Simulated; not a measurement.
Correlation energies from several functionals, in hartree. Species: Mc [Rn] 5f14 6d10 7s2 7p3; Fr [Rn] 7s1; As [Ar] 3d10 4s2 4p3. All-electron calculation, non-relativistic Kohn-Sham, LDA (Slater exchange, Perdew-Wang correlation), spin-polarised, spherical densities, point nucleus. Program: a radial shooting solver on a logarithmic mesh with Libxc functionals. Every spin shell is full or empty, so the densities are truly spherical. Functionals are evaluated on that one density, not self-consistently.

functional	Mc	Fr	As
PW92	-12.518	-9.0785	-2.9269
VWN5	-12.566	-9.1144	-2.9410
PZ	-12.535	-9.0891	-2.9213
PBEsol	-8.4605	-6.0037	-1.7842
LYP	-6.3915	-4.7048	-1.5572
P86	-8.5151	-6.0360	-1.7715
PW91	-8.1357	-5.7549	-1.6908
OP (B88)	-6.3068	-4.6139	-1.4966
TPSS	-7.6093	-5.3633	-1.5596
revTPSS	-7.6621	-5.4090	-1.5848
r2SCAN	-7.6740	-5.4215	-1.5811

Timing: 3 timed runs behind this needed 0.28 to 0.52 s of wall time each, on one thread (processor not recorded).
